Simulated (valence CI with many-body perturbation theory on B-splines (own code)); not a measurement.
Forbidden lines of Ds⁷⁶⁺

Level of theory: valence CI with perturbative core correlation (CI+MBPT): six valence electrons over a frozen Dirac-Fock core [Ar] 3d10, a basis of 9 s, 9 p, 8 d, 6 f, 3 g, 1 h functions for each j, with the one-electron correlation potential Σ1, the two-electron term Σ2, the three-electron term Σ3, Breit, model QED; selected CI, second order for the rest, scaled by the run's own slope (own B-spline code, finite nucleus).

The last digits are not significant, and no measured levels were compared; by estimate large intervals hold to a few tenths of a per cent, small ones and those within an open d or f shell to about a per cent. Among the levels kept, up to 900 cm⁻¹ of a level comes from second order outside the variational space, and about a tenth of that is noise between levels of different J, which matters for small intervals.

Lines 1 to 17 of 17 in falling wavelength, among levels below 85.702 Ry, chosen from the decays that carry over 1 % of a level's rate. Wavelengths and rates use the calculated energies. Electric multipoles are in the length gauge with retardation, E1 and E2 with the static RPA response of the core. M1 uses the relativistic operator with retardation. S is in atomic units (e²a₀⁴ for E2 and M2, e²a₀⁶ for E3), for M1 in squared Bohr magnetons. Weak lines are less certain than strong ones. Lines between different terms over intervals too small for the method are left out, as are lines whose strength nearly cancels. The highest levels of a list are the least certain.

Levels are named by their leading jj configuration (3d3/2^4 stands for four electrons in 3d with j = 3/2), which in mixed levels can hold well under half, so a name can repeat and another be missing. Letters in brackets count levels of one name in rising energy.

```tsv
λ vac (Å)	Upper	Lower	Type	A (s⁻¹)	S (a.u.)
2274	(4s^2 4p1/2^2 4p3/2 4d3/2) J=0	(4s^2 4p1/2^2 4p3/2 4d3/2) J=2	E2	5.62e-02	3.05e-03
793.9	(4s^2 4p1/2^2 4p3/2^2) J=0	(4s^2 4p1/2^2 4p3/2^2) J=2	E2	1.23e+01	3.47e-03
83.20	(4s^2 4p1/2^2 4p3/2 4d5/2) J=4	(4s^2 4p1/2^2 4p3/2 4d3/2) J=3	M1	1.92e+07	3.68e+00
41.88	(4s^2 4p1/2^2 4p3/2 4d3/2) J=0	(4s^2 4p1/2^2 4p3/2^2) J=2	M2	3.73e-02	4.29e-12
27.74	(4s^2 4p1/2^2 4p3/2 4d5/2) J=4	(4s^2 4p1/2^2 4p3/2^2) J=2	M2	2.33e+05	3.07e-05
14.99	(4s^2 4p1/2 4p3/2^2 4d3/2) J=2 [a]	(4s^2 4p1/2^2 4p3/2 4d3/2) J=3	M1	5.75e+08	3.59e-01
14.99	(4s^2 4p1/2 4p3/2^3) J=1	(4s^2 4p1/2^2 4p3/2^2) J=0	M1	1.54e+09	5.75e-01
14.99	(4s^2 4p1/2 4p3/2^2 4d3/2) J=2 [a]	(4s^2 4p1/2^2 4p3/2 4d3/2) J=1	M1	5.80e+08	3.62e-01
14.96	(4s^2 4p1/2 4p3/2^2 4d3/2) J=0	(4s^2 4p1/2^2 4p3/2 4d3/2) J=1	M1	4.67e+09	5.79e-01
14.86	(4s^2 4p1/2 4p3/2^2 4d3/2) J=2 [a]	(4s^2 4p1/2^2 4p3/2 4d3/2) J=2	M1	2.48e+09	1.51e+00
14.77	(4s^2 4p1/2 4p3/2^2 4d3/2) J=4	(4s^2 4p1/2^2 4p3/2 4d3/2) J=3	E2	9.93e+08	5.62e-03
14.77	(4s^2 4p1/2 4p3/2^2 4d3/2) J=4	(4s^2 4p1/2^2 4p3/2 4d3/2) J=3	M1	7.82e+08	8.41e-01
14.71	(4s^2 4p1/2 4p3/2^3) J=1	(4s^2 4p1/2^2 4p3/2^2) J=2	M1	4.01e+09	1.42e+00
14.71	(4s^2 4p1/2 4p3/2^3) J=1	(4s^2 4p1/2^2 4p3/2^2) J=2	E2	1.02e+09	1.89e-03
14.64	(4s^2 4p1/2 4p3/2^2 4d3/2) J=4	(4s^2 4p1/2^2 4p3/2 4d3/2) J=2	E2	4.42e+08	2.39e-03
14.58	(4s^2 4p1/2 4p3/2^3) J=2	(4s^2 4p1/2^2 4p3/2^2) J=2	M1	2.40e+09	1.38e+00
14.58	(4s^2 4p1/2 4p3/2^3) J=2	(4s^2 4p1/2^2 4p3/2^2) J=2	E2	1.48e+09	4.37e-03
```

Cost: the calculation behind this took 19 min of wall time on one thread of Intel Xeon at 2.3 GHz. The host was shared with other jobs.
